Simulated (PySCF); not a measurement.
C4H9LiO (SMILES [Li][O]C(C)(C)C), singlet, at a GFN2-xTB geometry (such geometries of metal compounds can be far from the true shape).

Here is a job for PySCF.
```python
from pyscf import gto, scf, dft

mol = gto.Mole()
mol.atom = '''
    Li    0.952825    1.839100    1.901016
    O     0.432552    0.834893    0.863001
    C    -0.035026   -0.067605   -0.069881
    C     1.009963   -1.173501   -0.300873
    C    -1.341387   -0.709986    0.429250
    C    -0.307909    0.649476   -1.403933
    H     0.658894   -1.895049   -1.033882
    H     1.208243   -1.683966    0.639096
    H     1.936718   -0.725713   -0.653071
    H    -1.155500   -1.218008    1.373067
    H    -1.725533   -1.425014   -0.293488
    H    -2.084437    0.066966    0.595546
    H     0.611900    1.106872   -1.761945
    H    -1.045512    1.433593   -1.247299
    H    -0.677517   -0.046428   -2.152459
'''
mol.basis = 'cc-pvdz'
mol.charge = 0
mol.spin = 0
mol.verbose = 3
mol.build()

mf = dft.RKS(mol)
mf.xc = 'b3lyp5'
mf.grids.atom_grid = (99, 590)
mf.grids.prune = None
mf.kernel()
```

Question: What HOMO-LUMO gap does B3LYP5/cc-pVDZ (PySCF) give?

Answer: 4.37 eV

Question: Estimate the HOMO energy that B3LYP5/cc-pVDZ returns for this input.

Answer: -5.57 eV

Question: What Mulliken (on the basis functions themselves) charges in atom order does B3LYP5/cc-pVDZ give?

Answer: Li1 0.40, O2 -0.49, C3 -0.06, C4 0.07, C5 0.07, C6 0.07, H7 -0.01, H8 -0.01, H9 -0.01, H10 -0.01, H11 -0.01, H12 -0.01, H13 -0.01, H14 -0.01, H15 -0.01

Question: Estimate the number of basis functions that B3LYP5/cc-pVDZ returns for this input.

Answer: 129

Question: What is the computed total energy (B3LYP5/cc-pVDZ)?

Answer: -240.4817 Eh

Question: What is the computed dipole moment (B3LYP5/cc-pVDZ)?

Answer: 5.01 D

Question: Roughly what does it cost on one core?

Answer: around 60 core-seconds (rough).
